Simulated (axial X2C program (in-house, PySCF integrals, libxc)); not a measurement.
Spin–orbit effects along a row: molecules with Li (ions), PBE0

Calculated with an in-house relativistic program for diatomic molecules, spin-free (one-electron X2C) or two-component (2c: spin–orbit coupling with atomic mean-field Coulomb and Gaunt terms, which also bring small scalar terms), in Dyall basis sets with cores contracted in-house; open shells are unrestricted.

Basis sets: At dyall-cv3z, Au dyall-cv3z, Ba dyall-cv3z, Bi dyall-cv3z, Hf dyall-cv3z, Hg dyall-cv3z, Li dyall-cv3z, Li dyall-v3z, Os dyall-cv3z, Pt dyall-cv3z, Re dyall-cv3z, Ta dyall-v3z, Tl dyall-cv3z, W dyall-cv3z.

```csv
molecule,spin-free state,Re (Å),ωe (cm⁻¹),De (eV),2c state,Re 2c (Å),ωe 2c (cm⁻¹),De 2c (eV)
LiBa⁺,"M_S = 0, Λ = 0",3.539,234.3,1.33,Ω = 0,3.538,234.4,1.33
LiHf⁺,"M_S = 1, Λ = 2",3.085,267.0,1.16,Ω = 1,3.079,266.4,n/a
LiTa⁺,"M_S = 3/2, Λ = 0",3.019,273.3,1.06,Ω = 3/2,2.943,275.0,n/a
LiW⁺,"M_S = 3, Λ = 0",2.839,240.0,n/a,Ω = 3,2.837,240.6,n/a
LiRe⁺,"M_S = 5/2, Λ = 0",2.832,276.7,1.03,Ω = 5/2,2.834,275.9,1.02
LiOs⁺,"M_S = 2, Λ = 1",2.685,305.0,1.01,Ω = 3,2.697,302.3,0.94
LiPt⁺,"M_S = 1, Λ = 2",2.526,318.0,0.84,Ω = 3,2.531,321.0,1.03
LiAu⁺,"M_S = 1/2, Λ = 0",2.581,269.3,0.67,Ω = 1/2,2.578,272.9,0.68
LiHg⁺,"M_S = 0, Λ = 0",2.666,262.8,0.60,Ω = 0,2.664,263.5,0.60
LiTl⁺,"M_S = 1/2, Λ = 0",3.303,172.1,1.29,Ω = 1/2,3.223,169.0,0.96
LiBi⁺,"M_S = 3/2, Λ = 0",2.996,215.0,0.59,Ω = 1/2,2.983,235.6,0.71
LiAt⁺,"M_S = 1/2, Λ = 1",2.784,293.1,0.77,Ω = 3/2,2.811,284.8,0.84
```

Fragments in 2c: Ba+ + Li, Hf + Li+, Ta + Li+, W + Li+, Re + Li+, Os + Li+, Pt + Li+, Au + Li+, Hg + Li+, Tl + Li+, Bi + Li+, At + Li+. Each entry is the lowest single determinant of a limited PBE0 search at one distance. De goes to single-determinant-based atoms at the same level (for ions the charge split of lowest energy) and is withheld (n/a) where an atom does not fit its ground term or J level. Main or longest-lived isotopes. One determinant is a doubtful description, or other states lie close, for LiHf⁺, LiTa⁺, LiW⁺, LiRe⁺, LiOs⁺, LiPt⁺, LiBi⁺; these need not be ground states, and all values refer to the states named. Some open-shell Ω = 0 determinants are out of reach, so the Ω given for LiW⁺, LiOs⁺ need not be the lowest component. With several unpaired electrons the Ω given is that of one determinant, not necessarily of the lowest component. The functionals have no current term, which raises determinants with orbital currents. Where the atoms have a lower orbital projection than the molecule, De at mean-field level may be about a tenth of an eV too small. The lowest determinant changes configuration between the Hamiltonians for LiTa⁺, LiBi⁺, so two states are compared there.

Cost: 24 timed runs behind this (inputs of 2 atoms) took 2.7 to 26 s of wall time each (median 8.7 s), on one thread of various Arm Neoverse and Intel Xeon processors (where recorded). Some hosts were shared with other jobs, which can slow a run.
